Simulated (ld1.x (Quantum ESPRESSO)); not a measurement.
Logarithmic derivatives: actinium (Ac), TM

ld1.x (Quantum ESPRESSO) 7.5 input, shortened:

```
&input
   title='Ac', zed=89., rel=1, dft='REVPBE', iswitch=3,
   config='[Rn] 5f-2 6d1 7s2 7p0'
 /
 &inputp
   pseudotype=2, tm=.true., lloc=2,
   nlcc=.false.
 /
4
6S  1  0   2.00   0.00  1.65  1.65  0.0
6P  2  1   6.00   0.00  2.95  2.95  0.0
5F  4  3  -2.00  -0.15  2.90  2.90  0.0
6D  3  2   1.00   0.00  3.55  3.55  0.0
 &test
   configts(1)='6s2 6p6 6d1 7s2 7p0'
 /
```

Occupied shells without a wave of their own: 7s. They enter only through the test configuration that unscreens the potential.

The phase is arctan(r·u′/u) with u = r·R(r), unwrapped; energies in Ry, scanned from -5 to 5 Ry. A pole is an energy at which the radial function vanishes at the test radius. The pseudo phase is shifted by a multiple of π to meet the all-electron one at the reference energy, and phase errors are pseudo minus all-electron; the curves can meet again beyond the range given. Levels narrower than the energy grid can be missing from the lists of poles.

Question: For each channel, where are the poles, and over which energies does the pseudopotential scatter like the atom?

Answer:

| channel | radius (bohr) | reference energy (Ry) | poles, all-electron | poles, pseudo | unbroken range about the reference energy with phases within 0.05 rad | phase error 1 Ry above the reference energy (rad) |
| --- | --- | --- | --- | --- | --- | --- |
| s | 3.83 | -2.98 | -2.97, 0.96 | -2.97, 0.19, 2.11 | below -0.8 | -0.001 |
| p | 3.83 | -1.48 | -1.41, 2.06 | -1.41, 1.80 | below 0.0 | -0.008 |
| d | 3.83 | -0.16 | 0.32, 3.83 | 0.31, 3.52 | below 1.3 | -0.009 |
| f | 3.83 | -0.15 | 0.10, 2.48 | 0.10, 2.90 | below 0.7 | +0.101 |

The potential misses its own reference levels by up to 1.0 eV.

Phases in the f channel:

```tsv
E (Ry)	all-electron	pseudo
-5.00	1.457	1.457
-4.74	1.454	1.454
-4.48	1.451	1.451
-4.22	1.448	1.448
-3.96	1.444	1.444
-3.70	1.440	1.440
-3.44	1.435	1.435
-3.18	1.430	1.430
-2.92	1.425	1.425
-2.66	1.419	1.419
-2.40	1.411	1.411
-2.14	1.403	1.403
-1.88	1.393	1.393
-1.62	1.381	1.381
-1.36	1.366	1.367
-1.10	1.347	1.347
-0.84	1.321	1.321
-0.58	1.280	1.280
-0.32	1.192	1.193
-0.06	0.424	0.432
0.20	-1.728	-1.716
0.46	-1.907	-1.887
0.72	-2.115	-2.062
0.98	-2.636	-2.431
1.24	-3.762	-3.369
1.50	-4.317	-4.138
1.76	-4.514	-4.416
2.02	-4.613	-4.542
2.28	-4.676	-4.614
2.54	-4.723	-4.663
2.80	-4.766	-4.700
3.06	-4.809	-4.732
3.32	-4.862	-4.760
3.58	-4.939	-4.789
3.84	-5.086	-4.820
4.10	-5.518	-4.857
4.36	-6.823	-4.908
4.62	-7.437	-4.986
4.88	-7.618	-5.133
```

The calculation behind this took 3.8 s of wall time on one thread (processor not recorded).
